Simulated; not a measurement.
The numbers below are computed, except where a source is named.
Bi3+, configuration [Kr] 4d10 4f14 5s2 5p5 5d10 6s2 7s1 (not the ground configuration).

Level of theory: scalar-relativistic Kohn-Sham, revPBE, spin-polarised, spherical densities, finite nucleus; open shells are filled with parallel spins first (spin-orbit coupling, left out, can overturn this in heavy ions); Fermi nuclear charge, rms radius 5.5211 fm (a radial shooting solver on a logarithmic mesh with Libxc functionals).

Energy parts (hartree):
total: -21518.8852
kinetic: 24390.0485
electron-nucleus: -53655.6819
Hartree: 8140.1579
exchange-correlation: -393.4096

Orbitals (lengths in bohr, moments of r in powers of bohr; <r^-3> diverges for s and p1/2; r(max) is where P^2 peaks):
| orbital | occ. | eigenvalue (hartree) | r(max) | <r^-3> | <r^2> | <r> |
|---|---|---|---|---|---|---|
| 1s up | 1 | -3331.791 | 0.009662 | - | 0.0003463 | 0.01579 |
| 1s down | 1 | -3331.784 | 0.009662 | - | 0.0003463 | 0.01579 |
| 2s up | 1 | -599.9660 | 0.05620 | - | 0.005245 | 0.06649 |
| 2s down | 1 | -599.9624 | 0.05620 | - | 0.005245 | 0.06649 |
| 2p up | 3 | -513.6485 | 0.04691 | 31030 | 0.004486 | 0.06054 |
| 2p down | 3 | -513.6429 | 0.04691 | 31030 | 0.004486 | 0.06054 |
| 3s up | 1 | -146.0015 | 0.1585 | - | 0.03370 | 0.1716 |
| 3s down | 1 | -145.9972 | 0.1585 | - | 0.03370 | 0.1716 |
| 3p up | 3 | -121.3255 | 0.1588 | 7232 | 0.03501 | 0.1737 |
| 3p down | 3 | -121.3207 | 0.1588 | 7232 | 0.03501 | 0.1737 |
| 3d up | 5 | -96.49085 | 0.1294 | 871.4 | 0.02901 | 0.1575 |
| 3d down | 5 | -96.48606 | 0.1294 | 871.4 | 0.02901 | 0.1575 |
| 4s up | 1 | -34.69699 | 0.3558 | - | 0.1604 | 0.3771 |
| 4s down | 1 | -34.68946 | 0.3559 | - | 0.1604 | 0.3771 |
| 4p up | 3 | -26.60685 | 0.3759 | 1791 | 0.1840 | 0.4025 |
| 4p down | 3 | -26.59910 | 0.3759 | 1791 | 0.1839 | 0.4024 |
| 4d up | 5 | -17.34346 | 0.3814 | 191.5 | 0.2057 | 0.4223 |
| 4d down | 5 | -17.33445 | 0.3815 | 191.6 | 0.2055 | 0.4222 |
| 4f up | 7 | -7.14289 | 0.3420 | 39.42 | 0.2313 | 0.4404 |
| 4f down | 7 | -7.13146 | 0.3420 | 39.47 | 0.2307 | 0.4399 |
| 5s up | 1 | -7.28725 | 0.7694 | - | 0.7653 | 0.8271 |
| 5s down | 1 | -7.24683 | 0.7690 | - | 0.7657 | 0.8272 |
| 5p up | 3 | -4.99158 | 0.8568 | 350.6 | 0.9902 | 0.9383 |
| 5p down | 2 | -4.95215 | 0.8569 | 349.9 | 0.9929 | 0.9395 |
| 5d up | 5 | -2.39529 | 1.017 | 26.56 | 1.587 | 1.178 |
| 5d down | 5 | -2.36439 | 1.019 | 26.27 | 1.602 | 1.183 |
| 6s up | 1 | -1.68647 | 1.750 | - | 4.124 | 1.922 |
| 6s down | 1 | -1.67794 | 1.754 | - | 4.141 | 1.926 |
| 7s up | 1 | -0.69657 | 3.916 | - | 18.10 | 4.053 |

The highest occupied level is 7s up at -18.955 eV. Spin moment in Bohr magnetons: 2. The electron density at the nucleus is 3.216e+06 e/bohr^3 (large components only). The density falls to 0.001 e/bohr^3 at r = 4.74 bohr.

Time and hardware: the run behind this took 0.42 s of wall time on one thread (processor not recorded).
